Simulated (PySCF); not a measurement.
Isomers of C7H19NSi, mass 145.129 u with the commonest isotopes. Computed with PySCF, PBE0-D3(BJ)/def2-SVP geometry optimisation, gas phase. One conformer each, none proved a minimum here; rigid rotors.

Question: Order these by radius of gyration √(Σ m r²/M), smallest first.
A. `[CH3:1][CH2:2][C@@H:3]([CH3:4])[N:5]([SiH3:6])[CH:7]([CH3:8])[CH3:9]` with C1–C2–C3–C4 177°, C2–C3–N5–Si6 -69°, C3–N5–C7–C8 -67°
B. `[CH3:1][CH:2]([CH3:3])[C@H:4]([CH3:5])[SiH2:6][N:7]([CH3:8])[CH3:9]` with C1–C2–C4–C5 58°, C2–C4–Si6–N7 -47°, C4–Si6–N7–C8 145°
C. `[CH3:1][SiH2:2][N:3]([CH:4]([CH3:5])[CH3:6])[CH:7]([CH3:8])[CH3:9]` with C1–Si2–N3–C4 102°, Si2–N3–C4–C5 71°, Si2–N3–C7–C8 -121°
D. `[CH3:1][CH:2]([CH3:3])[Si@@H:4]([NH2:5])[C:6]([CH3:7])([CH3:8])[CH3:9]` with C1–C2–Si4–N5 -44°, C2–Si4–N5–H -39° and -174°
E. `[CH3:1][CH:2]([CH3:3])[N:4]([SiH3:5])[C:6]([CH3:7])([CH3:8])[CH3:9]` with C1–C2–N4–Si5 71°

Answer: E (2.133 Å), A (2.179 Å), C (2.203 Å), D (2.236 Å), B (2.342 Å).

Question: Order these by rotational constant C, smallest first.
A. `[CH3:1][CH:2]([CH3:3])[Si@@H:4]([NH2:5])[C:6]([CH3:7])([CH3:8])[CH3:9]` with C1–C2–Si4–N5 -44°, C2–Si4–N5–H -39° and -174°
B. `[CH3:1][CH:2]([CH3:3])[C@H:4]([CH3:5])[SiH2:6][N:7]([CH3:8])[CH3:9]` with C1–C2–C4–C5 58°, C2–C4–Si6–N7 -47°, C4–Si6–N7–C8 145°
C. `[CH3:1][SiH2:2][N:3]([CH:4]([CH3:5])[CH3:6])[CH:7]([CH3:8])[CH3:9]` with C1–Si2–N3–C4 102°, Si2–N3–C4–C5 71°, Si2–N3–C7–C8 -121°
D. `[CH3:1][CH:2]([CH3:3])[N:4]([SiH3:5])[C:6]([CH3:7])([CH3:8])[CH3:9]` with C1–C2–N4–Si5 71°
E. `[CH3:1][CH2:2][C@@H:3]([CH3:4])[N:5]([SiH3:6])[CH:7]([CH3:8])[CH3:9]` with C1–C2–C3–C4 177°, C2–C3–N5–Si6 -69°, C3–N5–C7–C8 -67°

Answer: B (733.3 MHz), A (828.9 MHz), C (869.1 MHz), D (923.4 MHz), E (945.5 MHz).

Question: Order these by out-of-plane moment Σ m c² = (Ia + Ib − Ic)/2, largest first.
A. `[CH3:1][SiH2:2][N:3]([CH:4]([CH3:5])[CH3:6])[CH:7]([CH3:8])[CH3:9]` with C1–Si2–N3–C4 102°, Si2–N3–C4–C5 71°, Si2–N3–C7–C8 -121°
B. `[CH3:1][CH:2]([CH3:3])[C@H:4]([CH3:5])[SiH2:6][N:7]([CH3:8])[CH3:9]` with C1–C2–C4–C5 58°, C2–C4–Si6–N7 -47°, C4–Si6–N7–C8 145°
C. `[CH3:1][CH:2]([CH3:3])[Si@@H:4]([NH2:5])[C:6]([CH3:7])([CH3:8])[CH3:9]` with C1–C2–Si4–N5 -44°, C2–Si4–N5–H -39° and -174°
D. `[CH3:1][CH2:2][C@@H:3]([CH3:4])[N:5]([SiH3:6])[CH:7]([CH3:8])[CH3:9]` with C1–C2–C3–C4 177°, C2–C3–N5–Si6 -69°, C3–N5–C7–C8 -67°
E. `[CH3:1][CH:2]([CH3:3])[N:4]([SiH3:5])[C:6]([CH3:7])([CH3:8])[CH3:9]` with C1–C2–N4–Si5 71°

Answer: D (154.43 u·Å²), A (123.13 u·Å²), C (116.07 u·Å²), E (113.10 u·Å²), B (106.62 u·Å²).

```csv
SMILES,point group,Ia (u·Å²),Ib (u·Å²),Ic (u·Å²),κ,μa (D),μb (D),μc (D)
CC(C)N([SiH3])C(C)(C)C,C1,323.31,450.20,547.31,-0.38,0.58,1.23,0.12
CC(C)[Si@@H](N)C(C)(C)C,C1,265.21,576.60,609.68,-0.91,0.26,0.67,0.10
CC(C)[C@H](C)[SiH2]N(C)C,C1,269.06,633.33,689.16,-0.89,0.14,0.73,0.33
CC[C@@H](C)N([SiH3])C(C)C,C1,378.03,465.34,534.52,-0.28,0.25,0.88,0.71
C[SiH2]N(C(C)C)C(C)C,C1,381.46,446.31,581.50,0.16,0.60,0.25,0.83
```

Timing: 5 timed runs behind this (PBE0-D3(BJ)/def2-SVP geometry optimisation; inputs of 28 atoms) took 3.3 to 21 min of wall time each (median 7.7 min), on one thread of Arm Neoverse N1 or Intel Xeon at 2.5 GHz (where recorded). Some hosts were shared with other jobs, which can slow a run.
